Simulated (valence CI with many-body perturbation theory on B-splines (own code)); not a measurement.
**Cf XXXVI: what the settings do**

Computed by configuration interaction combined with many-body perturbation theory (CI+MBPT): three valence electrons over a frozen Dirac-Fock core [Kr] 4d10 4f14, a basis of 6 s, 6 p, 5 d, 3 f, 1 g functions for each j, with the one-electron correlation potential Σ1 (screened to all orders), the two-electron term Σ2, the three-electron term Σ3, Breit, model QED; selected single and double excitations, second order for the rest, scaled by the run's own slope (own B-spline code, finite nucleus).

The last digits are not significant, and no measured levels were compared; by estimate large intervals hold to a few tenths of a per cent, small ones and those within an open d or f shell to about a per cent. The list stops below the first excitations out of the core.

The reference run has the lowest level (5s^2 5p1/2) J=1/2 and an ionisation energy of 1302.86 eV. Its largest variational space holds 1880 state functions.

Levels are named by their leading jj configuration (3d3/2^4 stands for four electrons in 3d with j = 3/2), which in mixed levels can hold well under half, so a name can repeat and another be missing. Letters in brackets count levels of one name in rising energy.

| Level | Reference (cm⁻¹) | Shift (cm⁻¹) |
| --- | --- | --- |
| (5s 5p1/2^2) J=1/2 | 646604 | +1697 |
| (5s^2 5p3/2) J=3/2 | 887137 | +1176 |
| (5s 5p1/2 5p3/2) J=3/2 [a] | 1457330 | +2854 |
| (5s 5p1/2 5p3/2) J=5/2 | 1505870 | +2846 |
| (5s 5p1/2 5p3/2) J=3/2 [b] | 1567670 | +2824 |
| (5s 5p1/2 5p3/2) J=1/2 | 1573900 | +2850 |

The ionisation energy moves by +0.14 eV.

**Question.** Which of these changes was made?
A. selection threshold (hartree) 2e-08 → 1e-05
B. shift of the energy in Σ1 (hartree) 0 → 8.022
C. highest l in the core sums 6 → 1
D. natural orbitals for correlation on → off; Breit term on → off

**Answer.** B. shift of the energy in Σ1 (hartree) 0 → 8.022.

Time and hardware: 5 timed runs behind this needed 16 to 64 s of wall time each (median 63 s), on one thread of Arm Neoverse V2. The hosts were shared with other jobs.
